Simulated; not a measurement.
A geometry optimisation was started from the structure below. [TiCl3(OH)]+ (intended: bonds Ti1–Cl2, Ti1–Cl3, Ti1–Cl4, Ti1–O5, O5–H6), every atom displaced at random, sigma 0.20 A.

```xyz
6

Ti     0.4757    -0.1233    -0.0542
Cl     1.5423     1.1556    -1.0232
Cl     1.1205    -0.7904     1.8472
Cl     0.2738    -2.2473    -1.3348
O     -1.2175     0.5113     0.3694
H     -2.1948     1.4941     0.1956
```
Charge +1, spin multiplicity 2.

Q: Does this structure survive relaxation with B3LYP (VWN5)/def2-TZVP, unrestricted, and what comes out?

A: After 13 energy evaluations the energy has fallen by 74.0 kcal/mol and the intended bonds are there. Against the start: Newly counted as bonds: O5–H6 (1.40 → 0.97 Å). The end point (Cs): minimum.

Final geometry:
Bond lengths (Å): Ti1–Cl2 2.137, Ti1–Cl3 2.278, Ti1–Cl4 2.278, Ti1–O5 1.719, O5–H6 0.969; angles (°): Cl2–Ti1–Cl3 115.6, Cl2–Ti1–Cl4 115.6, Cl2–Ti1–O5 114.4, Cl3–Ti1–Cl4 75.9, Cl3–Ti1–O5 114.9, Cl4–Ti1–O5 114.9, Ti1–O5–H6 163.7.

At the end point <S²> = 0.76. The multiplicity was held at 2; other spin states were not compared, and one may lie lower. Bonds are judged by distance (1.2 times the sum of covalent radii, 1.32 for bridging hydrogen, 1.5 where pieces are held stiffly; atoms across a flat four-ring of two O, N, S or halogen bridges, and doubly bridged s-block atoms, are not joined).
